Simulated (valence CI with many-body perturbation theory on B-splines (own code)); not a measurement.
**Run record, Fr XV**

Computed by valence CI with perturbative core correlation (CI+MBPT): five valence electrons over a frozen Dirac-Fock core [Xe] 4f14, a basis of 7 s, 7 p, 8 d, 6 f, 4 g, 1 h functions for each j, with the one-electron correlation potential Σ1 (screened to all orders), the two-electron term Σ2, the three-electron term Σ3, Breit, model QED; selected single and double excitations, second order for the rest (own B-spline code, finite nucleus).

Command, and the settings that its task file holds:

```sh
python run_cv.py task.json out
```

```
atom Fr  Z=87  mass_number=223  rms_radius_fm=5.6951
core [Xe] 4f14
valence 5d5
avg = 1
basis = M
breit = 1
cap = 40000
capref = 1200
cscale = 1
de = 0.0
dress = 0
eps = 2e-08
h = 0.27
hh = 1
l2 = 3
lcore = 6
maxit = 60
n2 = 5
natural = 1
nlev = 45
nno = [4, 4, 5, 4, 3, 1]
nroot = 26
nsp = [3, 3, 3, 2, 1, 0]
pt2 = 1
qed = 1
rpa = 1
s1 = 1
s2 = 1
s3 = 1
screen = 1
tol = 2e-05
```

It took 9.7 min on 1 thread of Arm Neoverse V1 (shared host).

Log. The first blocks belong to the next ion, which gives the ionisation energy. Fields: 2J, parity (1 odd), roots, reference size, generating configurations, candidates as configurations/state functions, variational space P, stored matrix elements, Davidson steps; e2 is the range of second-order energies in hartree. The first line gives the box (bohr), its intervals, the orbitals and the steps of their self-consistent field. Window is the range of levels sought, series limit the energy at which the first omitted orbital would enter, core excitation an estimate of the first excitation out of the core, left out the lowest levels not solved, and shifts from estimates the range by which levels moved from their first estimate, all in cm⁻¹.

```
rmax 12.0 intervals 62 orbitals 59 references ['5d5', '5d4 6s', '5d4 6p', '5d4 5f'] scf 6 t 2.5
2J=0 par=0 roots 2 ref 7 generators 4 cand 2416/4473 P 1365/2536 nnz 1.3e+06 it 5
2J=0 par=0 roots 2 ref 7 generators 12 cand 11087/28750 P 2193/4553 nnz 2.7e+06 it 5
   second order: generators 30 cand 26899/71447 e2 -0.00004 -0.00003
reference levels 626, estimated 95, window 500792 1/cm; series limit 1644669, core excitation 625990
2J=5 par=0 roots 11 ref 24 generators 18 cand 15306/462619 P 631/7998 nnz 1.2e+07 it 7
2J=5 par=0 roots 11 ref 24 generators 39 cand 43135/1459166 P 2141/28602 nnz 1.2e+08 it 7
   second order: generators 98 cand 78255/2975446 e2 -0.00390 -0.00065
2J=7 par=0 roots 8 ref 20 generators 12 cand 15254/512501 P 518/7991 nnz 1.3e+07 it 7
2J=7 par=0 roots 8 ref 20 generators 30 cand 38675/1383506 P 1820/27308 nnz 1.2e+08 it 8
   second order: generators 76 cand 76953/3257071 e2 -0.00398 -0.00106
2J=3 par=0 roots 8 ref 19 generators 15 cand 20550/476639 P 716/7992 nnz 1.2e+07 it 7
2J=3 par=0 roots 8 ref 19 generators 30 cand 38382/931491 P 2509/28377 nnz 1.2e+08 it 7
   second order: generators 73 cand 77878/2111305 e2 -0.00174 -0.00048
2J=11 par=0 roots 4 ref 7 generators 12 cand 18599/546768 P 651/7974 nnz 1.2e+07 it 5
2J=11 par=0 roots 4 ref 7 generators 25 cand 40224/1252510 P 2189/28017 nnz 1.2e+08 it 6
   second order: generators 64 cand 76409/2859210 e2 -0.00194 -0.00073
2J=9 par=0 roots 6 ref 14 generators 15 cand 20369/611525 P 591/7988 nnz 1.3e+07 it 5
2J=9 par=0 roots 6 ref 14 generators 28 cand 35807/1268366 P 2055/27735 nnz 1.2e+08 it 7
   second order: generators 69 cand 76027/3075925 e2 -0.00286 -0.00089
2J=1 par=0 roots 6 ref 13 generators 18 cand 21555/253999 P 1405/7993 nnz 9.4e+06 it 7
2J=1 par=0 roots 6 ref 13 generators 34 cand 39652/532404 P 4677/32935 nnz 9.6e+07 it 8
   second order: generators 79 cand 75135/1111105 e2 -0.00032 -0.00016
2J=13 par=0 roots 2 ref 3 generators 5 cand 11440/327127 P 854/7999 nnz 1.2e+07 it 5
2J=13 par=0 roots 2 ref 3 generators 17 cand 35173/847867 P 2627/28239 nnz 1.2e+08 it 5
   second order: generators 44 cand 61738/1684474 e2 -0.00072 -0.00043
left out: unestimated 715123, estimated 583649, shifts from estimates -66 to 127
operators 10.0
```

The Davidson iterations converged.

No measured levels were compared; by estimate terms of the open shell hold to 2 to 4 % of their energy, and close levels can change places. Among the levels kept, up to 310 cm⁻¹ of a level comes from second order outside the variational space, and about a tenth of that is noise between levels of different J, which matters for small intervals. The list stops below the first excitations out of the core. Only levels of the ground parity were solved; by the run's estimate the other parity begins above the list, which can be wrong where configurations are misplaced.

| Item | Value |
| --- | --- |
| Valence energy | -64.24169 hartree |
| Ionisation energy | 294.12 eV (NIST: 293 ± 3 eV (theoretical)) |
| Reference configurations for the orbitals | 5d5, 5d4 6s, 5d4 6p, 5d4 5f |
| Radial orbitals | 59 |
| Box radius | 12.02 bohr |
| Largest variational space | 32935 |
| Lowest levels | (5d3/2^4 5d5/2) J=5/2 0.0, (5d3/2^3 5d5/2^2) J=5/2 [a] 32639, (5d3/2^3 5d5/2^2) J=7/2 [a] 50556, (5d3/2^3 5d5/2^2) J=3/2 [a] 52294, (5d3/2^3 5d5/2^2) J=11/2 54506, (5d3/2^3 5d5/2^2) J=9/2 59223, (5d3/2^3 5d5/2^2) J=5/2 [b] 61640, (5d3/2^3 5d5/2^2) J=1/2 64625, (5d3/2^3 5d5/2^2) J=7/2 [b] 70769, (5d3/2^2 5d5/2^3) J=5/2 [a] 83617, (5d3/2^3 5d5/2^2) J=3/2 [b] 87769, (5d3/2^2 5d5/2^3) J=7/2 [a] 92452, (5d3/2^2 5d5/2^3) J=11/2 95302, (5d3/2^2 5d5/2^3) J=9/2 [a] 97914 cm⁻¹ |

Levels are named by their leading jj configuration (3d3/2^4 stands for four electrons in 3d with j = 3/2), which in mixed levels can hold well under half, so a name can repeat and another be missing. Letters in brackets count levels of one name in rising energy.
